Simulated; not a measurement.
Consider the formal exchange of groups at a B–C bond: `C[B]([SiH3])[SnH3]` + BH₃ → `B[B]([SiH3])[SnH3]` + CH₄.

Program: an electronic-structure code. Geometries: PBE0-D4/def2-TZVP. ΔE: electronic, gas phase. CCSD(T)/CBS is the MP2 limit (def2-TZVPP, def2-QZVPP) plus CCSD(T) − MP2 in def2-TZVPP, frozen cores. This one scheme is used for every species. Elements past krypton have def2 core potentials. For Sn outer-core shells are correlated without core-valence functions, which leaves a few kJ/mol of doubt a bond.

```csv
species,MP2/def2-QZVPP energy (Eh)
`C[B]([SiH3])[SnH3]`,-571.05478
BH₃,-26.52238
`B[B]([SiH3])[SnH3]`,-557.16645
CH₄,-40.42633
```

Task: Work out ΔE.

Result: ΔE = (-557.16645) + (-40.42633) − (-571.05478) − (-26.52238) = -0.01562 Eh = -41.0 kJ/mol. CCSD(T)/CBS gives -44.4 kJ/mol.

Largest T1 diagnostic among the species: 0.016.

From PBE to PBE0 (25 % exact exchange), in def2-TZVPP and without D4, ΔE moves by +10.0 kJ/mol. In def2-TZVPP, CCSD(T) changes the Hartree–Fock value by −25.4 kJ/mol (the triples alone add −4.6 kJ/mol) and MP2 changes it by −23.0 kJ/mol.

Wall times of runs on species here (4 to 13 atoms): PBE0-D4/def2-TZVPP single point (4 runs), 0.25 to 4.5 s each; CCSD(T)/def2-TZVPP single point (4 runs), 0.55 s to 5.5 min each. They ran on 2 to 4 threads of Arm Neoverse V1 (where recorded). Some hosts were shared, and the program was a development build.
